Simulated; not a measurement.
`C[O][In]([NH2])[SH]` and `C[CH2][In]([NH2])[SH]` differ in one atom or group.

PBE0-D4/def2-TZVP geometries, multiplicity 1. Each molecule was computed in one conformer, which needn't be the lowest.

Elements past krypton have def2 core potentials.

```csv
property,`C[O][In]([NH2])[SH]`
LUMO energy (B3LYP/def2-TZVPP) / eV,-1.67
HOMO–LUMO gap (B3LYP/def2-TZVPP) / eV,5.47
size of the dipole moment (PBE/def2-TZVPP) / D,1.00
LUMO energy (PBE0/def2-TZVPP) / eV,-1.35
HOMO energy (PBE0/def2-TZVPP) / eV,-7.39
HOMO energy (ωB97M-V/def2-TZVPP) / eV,-9.69
```

What does the change do to each property? (An estimate is asked.)

Computed: 
```tsv
property	`C[CH2][In]([NH2])[SH]`	shift
LUMO energy (B3LYP/def2-TZVPP) / eV	-0.96	0.71
HOMO–LUMO gap (B3LYP/def2-TZVPP) / eV	5.65	0.18
size of the dipole moment (PBE/def2-TZVPP) / D	2.38	1.38
LUMO energy (PBE0/def2-TZVPP) / eV	-0.68	0.67
HOMO energy (PBE0/def2-TZVPP) / eV	-6.86	0.53
HOMO energy (ωB97M-V/def2-TZVPP) / eV	-9.12	0.57
```

With PBE0 the HOMO rises by 0.53 eV and the LUMO rises by 0.67 eV, so the gap widens by about 0.14 eV. PBE moves the HOMO by 0.33 eV and ωB97M-V by 0.57 eV. Dipoles are sizes alone; their direction can turn.

B3LYP here is the variant with VWN-RPA as its local correlation; programs differ in this.

Positive LUMOs are unbound, so they and the gaps depend on the basis.

Wall-clock times of runs on species here (11 to 13 atoms): PBE0-D4/def2-TZVPP single point (2 runs), 4.2 to 8.5 s each on 2 to 4 threads, plus one NVIDIA H100 GPU for one of the runs; PBE0-D4/def2-TZVP vibrational analysis, 6.7 min on 4 threads. The processor was AMD EPYC 7R13 (where recorded). Some hosts and some GPUs were shared, so the times are rough. The program was a development build.
